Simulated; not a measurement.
The nuclear charge of the einsteinium ion Es+ is varied continuously with 98 electrons held in [Rn] 5f11 7s1. Method: scalar-relativistic Kohn-Sham, r2SCAN, spin-polarised, spherical densities, finite nucleus; open shells are filled with parallel spins first (spin-orbit coupling, left out, can overturn this in heavy ions); meta-GGA in the generalised Kohn-Sham scheme; Fermi nuclear charge, rms radius 5.85 fm (estimated from 0.836 A^(1/3) + 0.57 fm); computed with a radial shooting solver on a logarithmic mesh with Libxc functionals. By the Hellmann-Feynman theorem dE/dZ = E(electron-nucleus)/Z, the electronic potential at the nucleus (averaged over a nucleus of fixed radius). The scalar-relativistic energy here is not variational (the density holds large components alone), so the two differ by a part that grows with Z.

Z = 98.2: E (hartree) -33091.8113; E(electron-nucleus)/Z (hartree) -863.773; HOMO 5f; e(HOMO) (eV) -0.492; <r> HOMO (bohr) 1.307
Z = 98.4: E (hartree) -33267.4724; E(electron-nucleus)/Z (hartree) -866.922; HOMO 5f; e(HOMO) (eV) -2.548; <r> HOMO (bohr) 1.252
Z = 98.6: E (hartree) -33443.7859; E(electron-nucleus)/Z (hartree) -870.073; HOMO 5f; e(HOMO) (eV) -4.839; <r> HOMO (bohr) 1.216
Z = 98.8: E (hartree) -33620.7526; E(electron-nucleus)/Z (hartree) -873.230; HOMO 5f; e(HOMO) (eV) -7.297; <r> HOMO (bohr) 1.188
Z = 99: E (hartree) -33798.3740; E(electron-nucleus)/Z (hartree) -876.393; HOMO 5f; e(HOMO) (eV) -9.896; <r> HOMO (bohr) 1.163
Z = 99.2: E (hartree) -33976.6515; E(electron-nucleus)/Z (hartree) -879.562; HOMO 7s; e(HOMO) (eV) -11.461; <r> HOMO (bohr) 3.438
Z = 99.4: E (hartree) -34155.5869; E(electron-nucleus)/Z (hartree) -882.740; HOMO 7s; e(HOMO) (eV) -13.041; <r> HOMO (bohr) 3.344
Z = 99.6: E (hartree) -34335.1817; E(electron-nucleus)/Z (hartree) -885.925; HOMO 7s; e(HOMO) (eV) -14.677; <r> HOMO (bohr) 3.258
Z = 99.8: E (hartree) -34515.4379; E(electron-nucleus)/Z (hartree) -889.118; HOMO 7s; e(HOMO) (eV) -16.367; <r> HOMO (bohr) 3.180
Z = 100: E (hartree) -34696.3573; E(electron-nucleus)/Z (hartree) -892.320; HOMO 7s; e(HOMO) (eV) -18.108; <r> HOMO (bohr) 3.107

The central difference of E at Z = 99 is -889.747 hartree, to compare with the third column; the second derivative is -16.4 hartree. No converged solution with all levels bound was reached at Z = 98.

Timing: 11 timed runs behind this (1 unconverged or failed) lasted 0.44 to 1.9 s of wall time each (median 0.45 s), on one thread (processor not recorded).
